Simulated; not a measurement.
Reactions of `C=[CH][GaH][Cl]`.

Computed with an electronic-structure code on PBE0-D4/def2-TZVP structures; ΔE is electronic, products minus reactants. CCSD(T)/CBS is the MP2 limit (def2-TZVPP, def2-QZVPP) plus CCSD(T) − MP2 in def2-TZVPP, frozen cores. This one scheme is used for every species. For Ga, Ge, Se outer-core shells are correlated without core-valence functions, which leaves a few kJ/mol of doubt a bond. Scalar relativity is left out up to krypton. One conformer a species, not always the lowest.

```csv
reaction,CCSD(T)/CBS(def2) (kJ/mol)
`C=[CH][GaH][Cl]` + H₂O → `[OH][GaH][Cl]` + `C=C`,-60
`C=[CH][GaH][Cl]` + `[AlH2][Se][SiH3]` → `[SiH3][Se][GaH][Cl]` + `C=[CH][AlH2]`,17
`C=[CH][GaH][Cl]` + `CC(C)[O][AlH2]` → `CC(C)[O][GaH][Cl]` + `C=[CH][AlH2]`,?
`C=[CH][GaH][Cl]` + H–F → `[F][GaH][Cl]` + `C=C`,-79
`C=[CH][GaH][Cl]` + `BN[SiH2][SiH3]` → `BN(C=C)[SiH2][SiH3]` + `[Cl][GaH2]`,48
`C=[CH][GaH][Cl]` + `CCNC` → `CC[N](C)[GaH][Cl]` + `C=C`,-52
`C=[CH][GaH][Cl]` + `[AlH2][O]C[SiH3]` → `[SiH3][GaH][Cl]` + `C=CC[O][AlH2]`,-12
`C=[CH][GaH][Cl]` + `[F][Al]1[CH2][SiH2]1` → `C=[CH][GaH][F]` + `[Cl][Al]1[CH2][SiH2]1`,50
`C=[CH][GaH][Cl]` + `Cl[CH2][GeH3]` → `C=[CH][GaH][GeH3]` + `ClCCl`,?
`C=[CH][GaH][Cl]` + `BNCOC` → `[CH3][GaH][Cl]` + `BNCOC=C`,?
```

(1) Fill in the missing values. (Best estimate.)

Largest T1 diagnostic: 0.014, for `C=[CH][GaH][F]`.

## Answers

(1) The calculation gave: `C=[CH][GaH][Cl]` + `CC(C)[O][AlH2]` → `CC(C)[O][GaH][Cl]` + `C=[CH][AlH2]`: +68.5 kJ/mol; `C=[CH][GaH][Cl]` + `Cl[CH2][GeH3]` → `C=[CH][GaH][GeH3]` + `ClCCl`: +146.9 kJ/mol; `C=[CH][GaH][Cl]` + `BNCOC` → `[CH3][GaH][Cl]` + `BNCOC=C`: -32.8 kJ/mol.

Wall times of runs on species here (2 to 16 atoms): PBE0-D4/def2-TZVPP single point (28 runs), 0.15 to 12 s each on 2 to 4 threads, plus one NVIDIA H100 GPU for 3 of the runs; PBE0-D4/def2-TZVP vibrational analysis (23 runs), 0.8 s to 4.6 min each on 2 to 4 threads, plus one NVIDIA H100 GPU for 2 of the runs. They ran on various AMD EPYC, Arm Neoverse and Intel Xeon processors (where recorded). Some hosts and some GPUs were shared with other jobs. The program was a development build.
